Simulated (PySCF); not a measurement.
Isomers of C6H11NSi2, mass 153.043 u with the commonest isotopes. The calculation used PBE0/pcSseg-1 in PySCF (dipole) on a GFN2-xTB geometry, gas phase. One conformer each, none proved a minimum here; rigid rotors.

Question: Order these by rotational constant C, smallest first.
A. `[N:1]#[C:2][CH2:3][C:4]1=[C:5]([CH2:6][SiH3:7])[CH2:8][SiH2:9]1` with C2–C3–C4–C5 60°, C4–C5–C6–Si7 90°
B. `[SiH3:1]/[CH:2]=[CH:3]/[SiH2:4][n:5]1[cH:6][cH:7][cH:8][cH:9]1` with C2–C3–Si4–N5 -124°, C3–Si4–N5–C6 -158°
C. `C1=CC=CC1=CN([SiH3])[SiH3]`
D. `[N:1]#[C:2][Si@H:3](/[CH:4]=[CH:5]\[SiH3:6])[CH:7]1[CH2:8][CH2:9]1` with C2–Si3–C4–C5 150°, C2–Si3–C7–C8 153°
E. `[cH:1]1[cH:2][cH:3][n:4]([CH:5]2[SiH2:6][CH2:7][SiH2:8]2)[cH:9]1` with C3–N4–C5–Si6 -54°
F. `c1cc(N([SiH3])[SiH3])ccc1`

Answer: B (421.4 MHz), C (532.7 MHz), D (576.5 MHz), A (617.9 MHz), F (634.3 MHz), E (703.1 MHz).

Question: Order these by out-of-plane moment Σ m c² = (Ia + Ib − Ic)/2, largest first.
A. `[N:1]#[C:2][CH2:3][C:4]1=[C:5]([CH2:6][SiH3:7])[CH2:8][SiH2:9]1` with C2–C3–C4–C5 60°, C4–C5–C6–Si7 90°
B. `[cH:1]1[cH:2][cH:3][n:4]([CH:5]2[SiH2:6][CH2:7][SiH2:8]2)[cH:9]1` with C3–N4–C5–Si6 -54°
C. `[SiH3:1]/[CH:2]=[CH:3]/[SiH2:4][n:5]1[cH:6][cH:7][cH:8][cH:9]1` with C2–C3–Si4–N5 -124°, C3–Si4–N5–C6 -158°
D. `[SiH3]N([SiH3])c1ccccc1`
E. `[SiH3]N([SiH3])C=C1C=CC=C1`
F. `[N:1]#[C:2][Si@H:3](/[CH:4]=[CH:5]\[SiH3:6])[CH:7]1[CH2:8][CH2:9]1` with C2–Si3–C4–C5 150°, C2–Si3–C7–C8 153°

Answer: B (74.35 u·Å²), F (66.97 u·Å²), A (65.93 u·Å²), D (25.79 u·Å²), C (14.20 u·Å²), E (6.84 u·Å²).

Question: Order these by rotational constant A, smallest first.
A. `[SiH3]N([SiH3])c1ccccc1`
B. `[N:1]#[C:2][Si@H:3](/[CH:4]=[CH:5]\[SiH3:6])[CH:7]1[CH2:8][CH2:9]1` with C2–Si3–C4–C5 150°, C2–Si3–C7–C8 153°
C. `[SiH3:1]/[CH:2]=[CH:3]/[SiH2:4][n:5]1[cH:6][cH:7][cH:8][cH:9]1` with C2–C3–Si4–N5 -124°, C3–Si4–N5–C6 -158°
D. `[N:1]#[C:2][CH2:3][C:4]1=[C:5]([CH2:6][SiH3:7])[CH2:8][SiH2:9]1` with C2–C3–C4–C5 60°, C4–C5–C6–Si7 90°
E. `[SiH3]N([SiH3])C=C1C=CC=C1`

Answer: D (1152 MHz), B (1390 MHz), A (2048 MHz), E (2517 MHz), C (3023 MHz).

```json
{"SMILES": "N#CCC1=C(C[SiH3])C[SiH2]1", "point group": "C1", "Ia (u·Å²)": "438.72", "Ib (u·Å²)": "510.99", "Ic (u·Å²)": "817.85", "κ": "0.39", "μa (D)": "0.95", "μb (D)": "2.96", "μc (D)": "1.76"}
{"SMILES": "[SiH3]/C=C/[SiH2]n1cccc1", "point group": "C1", "Ia (u·Å²)": "167.16", "Ib (u·Å²)": "1060.45", "Ic (u·Å²)": "1199.22", "κ": "-0.96", "μa (D)": "1.62", "μb (D)": "0.83", "μc (D)": "0.03"}
{"SMILES": "[SiH3]N([SiH3])C=C1C=CC=C1", "point group": "C1", "Ia (u·Å²)": "200.75", "Ib (u·Å²)": "761.61", "Ic (u·Å²)": "948.68", "κ": "-0.87", "μa (D)": "3.35", "μb (D)": "0.09", "μc (D)": "0.05"}
{"SMILES": "N#C[Si@H](/C=C\\[SiH3])C1CC1", "point group": "C1", "Ia (u·Å²)": "363.50", "Ib (u·Å²)": "647.13", "Ic (u·Å²)": "876.68", "κ": "-0.50", "μa (D)": "3.27", "μb (D)": "2.75", "μc (D)": "0.14"}
{"SMILES": "c1ccn(C2[SiH2]C[SiH2]2)c1", "point group": "Cs", "Ia (u·Å²)": "204.01", "Ib (u·Å²)": "663.45", "Ic (u·Å²)": "718.78", "κ": "-0.93", "μa (D)": "2.47", "μb (D)": "0.00", "μc (D)": "0.51"}
{"SMILES": "[SiH3]N([SiH3])c1ccccc1", "point group": "C2", "Ia (u·Å²)": "246.77", "Ib (u·Å²)": "601.54", "Ic (u·Å²)": "796.72", "κ": "-0.71", "μa (D)": "0.22", "μb (D)": "0.00", "μc (D)": "0.00"}
```

Time and hardware: 6 timed runs behind this (PBE0/pcSseg-1 NMR shielding; inputs of 20 atoms) took 47 s to 3.8 min of wall time each (median 83 s), on one thread of Intel Xeon at 2.5 GHz or Intel Xeon at 2.7 GHz (where recorded). Some hosts were shared with other jobs, which can slow a run.
